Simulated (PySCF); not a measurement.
Spectra and structures to be paired. Computed with TDDFT B3LYP/def2-SVPD, vertical, gas phase, core orbitals frozen in the response (PySCF 2.14.0, density-fitted response routines). Geometries: GFN2-xTB; one conformer of each isolated species. Triplets are in the Tamm–Dancoff approximation.

A. `s1cpc(c1)C(C)C`
B. `CC(C)(C)N`
C. `C1CN=CC[C@H]1C=O`
D. `C#C[P@@](C)(=S)/C=C\C`
E. `N#CC[C@@H]1CCCO1`

Lowest singlet levels (six at most, fewer where fewer were computed) with oscillator strengths:

1. 255 nm (f 0.065); 247 nm (f 0.062); 242 nm (f 0.005); 225 nm (f 0.000); 213 nm (f 0.004); 205 nm (f 0.130); T1 3.17 eV
2. 210 nm (f 0.034); 175 nm (f 0.001); 175 nm (f 0.001); 167 nm (f 0.009); 160 nm (f 0.023); 159 nm (f 0.005); T1 5.70 eV
3. 192 nm (f 0.013); 175 nm (f 0.006); 173 nm (f 0.008); 169 nm (f 0.012); 161 nm (f 0.022); 160 nm (f 0.002); T1 6.20 eV
4. 305 nm (f 0.018); 298 nm (f 0.012); 270 nm (f 0.001); 263 nm (f 0.006); 247 nm (f 0.005); 234 nm (f 0.072); T1 3.68 eV
5. 291 nm (f 0.001); 274 nm (f 0.003); 250 nm (f 0.001); 208 nm (f 0.002); 202 nm (f 0.003); 194 nm (f 0.001); T1 3.69 eV

Task: Which spectrum belongs to which structure?

Result: 1 = A, 2 = B, 3 = E, 4 = D, 5 = C.
- A: S1 at 4.85 eV, HOMO-1→LUMO (58%), HOMO→LUMO (28%), HOMO→LUMO+2 (8%); Löwdin shares by element: HOMO carbon 36% or more, phosphorus 33%, sulfur 20%; LUMO carbon 37% or more, phosphorus 29%, sulfur 21%; HOMO -6.66 and LUMO -1.46 eV; point group Cs, 1 of its 6 listed states under f = 0.0005.
- B: S1 at 5.90 eV, HOMO→LUMO (97%); Löwdin shares by element: HOMO nitrogen 62%, carbon 18% or more, hydrogen 6% or more; LUMO carbon 36% or more, hydrogen 7% or more (atoms not listed hold the other 56%); HOMO -6.60 and LUMO 0.26 eV; point group Cs.
- C: S1 at 4.26 eV, HOMO-1→LUMO (79%), HOMO→LUMO (19%); S1 has the pattern of n→π* at C=O; HOMO -6.68 and LUMO -1.32 eV.
- D: S1 at 4.06 eV, HOMO→LUMO (98%); Löwdin shares by element: HOMO sulfur 73%, phosphorus 12%, carbon 5% or more; LUMO carbon 54% or more, phosphorus 12% (atoms not listed hold the other 35%); HOMO -6.18 and LUMO -1.22 eV.
- E: S1 at 6.45 eV, HOMO→LUMO (98%); Löwdin shares by element: HOMO oxygen 55%, carbon 18% or more, hydrogen 7% or more (atoms not listed hold the other 21%); LUMO carbon 24% or more, hydrogen 21% or more (atoms not listed hold the other 55%); HOMO -7.40 and LUMO -0.04 eV.

Run times: 5 timed runs behind this (TDDFT B3LYP/def2-SVPD; inputs of 16 to 17 atoms) needed 39 s to 1.8 min of wall time each (median 53 s), on one thread of Arm Neoverse N1 or Arm Neoverse V1 (where recorded). Some hosts were shared with other jobs, which can slow a run.
